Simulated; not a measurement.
`[NH2][Zn][CH2]O` + CH₃SH → `C[S][Zn][NH2]` + CH₃OH  (ligand exchange at a Zn–C bond)

Gas-phase electronic energies from the program, PBE0-D4/def2-TZVP geometries. CCSD(T)/CBS adds triple-zeta CCSD(T) − MP2 to the extrapolated MP2 energy (def2 sets, frozen cores). This one scheme is used for every species. DFT in def2-TZVPP. B3LYP here is the variant with VWN-RPA as its local correlation; programs differ in this. Scalar relativity is left out up to krypton. Each species was taken in one conformer, which may not be the lowest.

Question: Is it downhill or uphill in electronic energy at CCSD(T)/CBS, and by how much? (An estimate is asked.)

Answer: The calculation gave: Downhill: ΔE = -117.8 kJ/mol.

Question: What do these levels give: B3LYP-D4, r2SCANh, HF/def2-TZVPP, MP2/def2-TZVPP, SCS-MP2/def2-TZVPP, CCSD/CBS(def2)? (Estimate.)

Answer: the program gave: B3LYP-D4 -114.5, r2SCANh -118.4, HF/def2-TZVPP -132.1, MP2/def2-TZVPP -114.3, SCS-MP2/def2-TZVPP -113.9, CCSD/CBS(def2) -118.8 kJ/mol.

Largest T1 diagnostic among the species: 0.014.

Leaving LDA and LC-ωPBE aside and taking each functional with its dispersion term where it has one, the values, not all of them listed here, spread over 12.6 kJ/mol, from BHLYP-D4 to BLYP-D4. LDA lies +3.9 kJ/mol from PBE without D4. From BLYP to BHLYP (50 % exact exchange), in def2-TZVPP and without D4, ΔE moves by −12.0 kJ/mol. In def2-TZVPP, CCSD(T) changes the Hartree–Fock value by +20.0 kJ/mol (the triples alone add +1.0 kJ/mol) and MP2 changes it by +17.8 kJ/mol.

Wall-clock times of runs on species here (6 to 9 atoms): BLYP-D4/def2-TZVPP single point (4 runs), 0.3 to 2 s each; PBE0-D4/def2-TZVPP single point (4 runs), 0.35 to 3.1 s each; CCSD(T)/def2-TZVPP single point (2 runs), 1.4 to 6.5 s each; PBE0-D4/def2-TZVP vibrational analysis (4 runs), 7.5 s to 2 min each. They ran on 2 to 4 threads of various Arm Neoverse and Intel Xeon processors (where recorded). Some hosts were shared, and the program was a development build.
